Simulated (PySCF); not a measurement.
ISn (SMILES [Sn][I]), doublet, geometry from GFN2-xTB (such geometries of metal compounds can be far from the true shape) (the spin is typed, not shown lowest) (core potentials on I, Sn).

The PySCF input:
```python
from pyscf import gto, scf, dft

mol = gto.Mole()
mol.atom = '''
    Sn   -0.000000   -0.000000   -1.394425
    I     0.000000    0.000000    1.315496
'''
mol.basis = 'def2-svpd'
mol.ecp = {'I': 'def2-svpd', 'Sn': 'def2-svpd'}
mol.charge = 0
mol.spin = 1
mol.verbose = 4
mol.build()

mf = dft.UKS(mol)
mf.xc = 'pbe'
mf.kernel()
```

### Question
What does this run give for the Mulliken (on the basis functions themselves) charges in atom order, nuclear repulsion energy, dipole moment?

### Answer

| Quantity | Result |
|---|---|
| Mulliken (on the basis functions themselves) charges in atom order | Sn1 0.31, I2 -0.31 |
| nuclear repulsion energy | 107.4007 Eh |
| dipole moment | 1.91 D |

These values belong to the state on which the SCF converged, which isn't shown to be the lowest.
